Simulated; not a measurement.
Consider the substitution at a C–O bond: `CC[O][GeH]([F])[F]` + `[OH][SbH][SiH3]` → `CC[O][SbH][SiH3]` + `[OH][GeH]([F])[F]`.

Calculated with an electronic-structure code (gas phase, PBE0-D4/def2-TZVP geometries, no zero-point term in ΔE). CBS: MP2 limit from def2 TZ/QZ plus the TZ coupled-cluster correction, frozen cores. DFT in def2-TZVPP. B3LYP here is the variant with VWN-RPA as its local correlation; programs differ in this. def2 core potentials past Kr. For Ge, Sb outer-core shells are correlated without core-valence functions, which leaves a few kJ/mol of doubt a bond. Scalar relativity is left out up to krypton. One conformer a species, not always the lowest.

`CC[O][GeH]([F])[F]`:

```xyz
12

C     0.825    1.615   -0.769
C     0.583    0.170   -0.418
O    -0.629    0.088    0.330
Ge   -1.215   -1.447    0.903
F     0.033   -2.209    1.816
F    -2.459   -1.065    2.015
H     1.750    1.713   -1.343
H     0.912    2.217    0.136
H     0.002    2.008   -1.368
H     1.415   -0.226    0.175
H     0.506   -0.435   -1.331
H    -1.724   -2.428   -0.147
```

`[OH][SbH][SiH3]`:

Cartesian coordinates in Å:
```
O 0.053 1.128 -1.733
Sb -0.632 -0.640 -1.149
Si -0.030 -0.179 1.317
H -0.473 1.449 -2.469
H 0.861 -1.461 -1.365
H 1.307 0.457 1.423
H -0.031 -1.471 2.058
H -1.055 0.715 1.918
```

`CC[O][SbH][SiH3]`:

Cartesian coordinates in Å:
```
C -0.934 -2.343 -0.394
C -0.077 -1.251 -0.987
O 0.200 -0.298 0.016
Sb 1.504 1.126 -0.425
Si 0.625 2.562 1.529
H -1.180 -3.091 -1.152
H -0.410 -2.837 0.426
H -1.864 -1.925 -0.004
H 0.852 -1.683 -1.391
H -0.603 -0.777 -1.830
H 0.472 1.977 -1.514
H 1.176 3.938 1.393
H 1.097 1.987 2.815
H -0.859 2.613 1.518
```

`[OH][GeH]([F])[F]`:

```xyz
6

O     0.802   -0.333   -1.090
Ge   -0.379   -0.078    0.163
F    -0.714    1.604    0.297
F     0.313   -0.472    1.688
H     1.620    0.155   -0.962
H    -1.642   -0.876   -0.096
```

Q: Is it downhill or uphill in electronic energy at CCSD(T)/CBS, and by how much? (Estimate.)

A: The calculation gave: Downhill: ΔE = -2.1 kcal/mol.

Q: What do these levels give: B3LYP-D4, B2PLYP, MP2/def2-TZVPP, CCSD(T)/def2-TZVPP, SCS-MP2/def2-QZVPP, HF/CBS(def2)? (Estimate.)

A: Computed: B3LYP-D4 -2.2, B2PLYP -2.0, MP2/def2-TZVPP -2.9, CCSD(T)/def2-TZVPP -2.3, SCS-MP2/def2-QZVPP -2.3, HF/CBS(def2) -1.0 kcal/mol.

Largest T1 diagnostic among the species: 0.014.

In def2-TZVPP, CCSD(T) changes the Hartree–Fock value by −1.1 kcal/mol (the triples alone add −0.2 kcal/mol) and MP2 changes it by −1.7 kcal/mol.

Wall times of runs on species here (6 to 14 atoms): PBE0-D4/def2-TZVPP single point (4 runs), 2.6 to 17 s each on 2 threads, plus one NVIDIA H100 GPU for 2 of the runs; MP2/def2-QZVPP single point (4 runs), 4.8 to 22 s each on 2 threads, plus one NVIDIA H100 GPU for 2 of the runs; CCSD(T)/def2-TZVPP single point (4 runs), 2.1 to 97 s each on 2 threads, plus one NVIDIA H100 GPU for 3 of the runs; PBE0-D4/def2-TZVP vibrational analysis (3 runs), 73 s to 2.6 min each on 2 threads, plus one NVIDIA H100 GPU for one of the runs. They ran on AMD EPYC 7R13 or Arm Neoverse V1 (where recorded). Some hosts and some GPUs were shared with other jobs. The program was a development build.
